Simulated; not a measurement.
`FC(F)(Cl)C[SiH3]` + `C[SiH](O)S` → `C[SiH](S)O[SiH3]` + `CC(F)(F)Cl`  (ligand exchange at the Si–C bond)

Computed with an electronic-structure code on PBE0-D4/def2-TZVP structures; ΔE is electronic, products minus reactants. CCSD(T)/CBS is the MP2 limit (def2-TZVPP, def2-QZVPP) plus CCSD(T) − MP2 in def2-TZVPP, frozen cores. DFT in def2-TZVPP. B3LYP here is the variant with VWN-RPA as its local correlation; programs differ in this. One conformer a species, not always the lowest.

```
             level  ΔE (kJ/mol)  difference from CCSD(T)/CBS
            PBE-D4       -100.4                         14.5
         r2SCAN-D4       -112.1                          2.8
           PBE0-D4       -106.8                          8.1
          B3LYP-D4       -118.3                         -3.4
           ωB97X-V       -112.9                          2.0
           ωB97M-V       -111.7                          3.2
            B2PLYP       -117.4                         -2.5
               PBE        -99.0                         15.9
            r2SCAN       -111.6                          3.3
              PBE0       -105.3                          9.6
             B3LYP       -116.1                         -1.2
     HF/def2-TZVPP       -136.3                        -21.4
    MP2/def2-TZVPP       -115.6                         -0.7
SCS-MP2/def2-TZVPP       -119.9                         -5.0
   CCSD/def2-TZVPP       -116.8                         -1.9
CCSD(T)/def2-TZVPP       -113.7                          1.2
     HF/def2-QZVPP       -138.4                        -23.5
    MP2/def2-QZVPP       -117.0                         -2.1
SCS-MP2/def2-QZVPP       -121.1                         -6.2
      HF/CBS(def2)       -138.7                        -23.8
     MP2/CBS(def2)       -116.8                         -1.9
    CCSD/CBS(def2)       -118.1                         -3.2
       CCSD(T)/CBS       -114.9                            0
```

Largest T1 diagnostic among the species: 0.011.

In def2-TZVPP, CCSD(T) changes the Hartree–Fock value by +22.6 kJ/mol (the triples alone add +3.1 kJ/mol) and MP2 changes it by +20.8 kJ/mol. From PBE to PBE0 (25 % exact exchange), in def2-TZVPP and without D4, ΔE moves by −6.4 kJ/mol.

CCSD(T)/CBS has its own doubt, a few kJ/mol and more with outer-core shells, so smaller differences from it don't rank the levels.

Wall-clock times of runs on species here (8 to 13 atoms): PBE-D4/def2-TZVPP single point (4 runs), 1.8 to 4.2 s each; r2SCAN-D4/def2-TZVPP single point (4 runs), 3 to 8.5 s each; B97M-V/def2-TZVPP single point (2 runs), 5.5 to 12 s each; wB97M-V/def2-TZVPP single point (4 runs), 6.5 to 23 s each; PBE0-D4/def2-TZVP relaxation (4 runs), 14 s to 6.5 min each; CCSD(T)/def2-TZVPP single point (4 runs), 50 s to 6.6 min each. They ran on 2 to 4 threads of various Arm Neoverse and Intel Xeon processors. The hosts were shared, so the times are rough. The program was a development build.
